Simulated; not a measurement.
Results of a calculation; reference values are marked as such.
Neutral phosphorus, 15 electrons, occupied as [Ne] 3s2 3p2 4s1 (not the ground configuration). Code: a radial shooting solver on a logarithmic mesh with Libxc functionals. Model: non-relativistic Kohn-Sham, TPSS, spin-unpolarised, spherical densities, point nucleus; meta-GGA in the generalised Kohn-Sham scheme.

Local quantities along the radius. ELF = 1/(1 + alpha^2) is the electron localisation function; alpha = (tau - tau_W)/tau_unif compares the Pauli kinetic energy density with that of the uniform gas.

| r (bohr) | ELF | alpha |
|---|---|---|
| 0.00335 | 1.000 | 0.008961 |
| 0.003869 | 1.000 | 0.009151 |
| 0.004469 | 1.000 | 0.009375 |
| 0.005161 | 1.000 | 0.009641 |
| 0.00596 | 1.000 | 0.009958 |
| 0.006883 | 1.000 | 0.01034 |
| 0.007949 | 1.000 | 0.01080 |
| 0.00918 | 1.000 | 0.01135 |
| 0.0106 | 1.000 | 0.01203 |
| 0.01224 | 1.000 | 0.01286 |
| 0.01414 | 1.000 | 0.01390 |
| 0.01633 | 1.000 | 0.01520 |
| 0.01886 | 1.000 | 0.01687 |
| 0.02178 | 1.000 | 0.01902 |
| 0.02516 | 1.000 | 0.02187 |
| 0.02905 | 0.999 | 0.02570 |
| 0.03355 | 0.999 | 0.03097 |
| 0.03875 | 0.999 | 0.03843 |
| 0.04475 | 0.998 | 0.04931 |
| 0.05168 | 0.996 | 0.06572 |
| 0.05968 | 0.992 | 0.09138 |
| 0.06893 | 0.983 | 0.1331 |
| 0.07961 | 0.960 | 0.2034 |
| 0.09193 | 0.904 | 0.3252 |
| 0.1062 | 0.776 | 0.5370 |
| 0.1226 | 0.560 | 0.8861 |
| 0.1416 | 0.347 | 1.373 |
| 0.1635 | 0.232 | 1.817 |
| 0.1889 | 0.219 | 1.887 |
| 0.2181 | 0.300 | 1.526 |
| 0.2519 | 0.471 | 1.061 |
| 0.2909 | 0.657 | 0.7232 |
| 0.3333 | 0.776 | 0.5378 |
| 0.3849 | 0.840 | 0.4359 |
| 0.4446 | 0.865 | 0.3951 |
| 0.5134 | 0.860 | 0.4036 |
| 0.5929 | 0.813 | 0.4793 |
| 0.6848 | 0.669 | 0.7036 |
| 0.7908 | 0.366 | 1.316 |
| 0.9133 | 0.130 | 2.592 |
| 1.055 | 0.082 | 3.354 |
| 1.218 | 0.178 | 2.150 |
| 1.407 | 0.519 | 0.9633 |
| 1.625 | 0.784 | 0.5254 |
| 1.876 | 0.837 | 0.4406 |
| 2.167 | 0.795 | 0.5080 |
| 2.503 | 0.642 | 0.7472 |
| 2.89 | 0.343 | 1.383 |
| 3.338 | 0.105 | 2.918 |
| 3.855 | 0.038 | 5.005 |
| 4.452 | 0.048 | 4.476 |
| 5.141 | 0.218 | 1.894 |
| 5.938 | 0.747 | 0.5816 |
| 6.857 | 0.960 | 0.2039 |
| 7.919 | 0.993 | 0.08117 |
| 9.146 | 0.999 | 0.03344 |
| 10.56 | 1.000 | 0.01349 |
| 12.2 | 1.000 | 0.005293 |
| 14.09 | 1.000 | 0.002034 |
| 16.27 | 1.000 | 0.0007554 |
| 18.79 | 1.000 | 0.0002615 |

On this mesh the ELF has minima near r = 0.19, 1.1, 3.9 bohr, which separate the shells, and maxima near 0.44 (0.86), 1.9 (0.84).

Self-consistent cycle (total energy in hartree, residual of the potential): 1: -340.920979, 2e+00; 2: -340.953774, 1e+00; 3: -340.982815, 2e-02; 4: -340.982958, 6e-03; 5: -340.982997, 8e-04; 6: -340.983006, 6e-04; 7: -340.983008, 2e-04; 8: -340.983008, 5e-05; 9: -340.983008, 3e-05; 10: -340.983008, 1e-05; 11: -340.983008, 1e-05; 12: -340.983008, 1e-05; 13: -340.983008, 2e-06; 14: -340.983008, 8e-07.

Run time: the calculation behind this took 0.21 s (wall time) on one thread of Intel Xeon Platinum 8259CL. The host was shared with other jobs, which can slow a run.
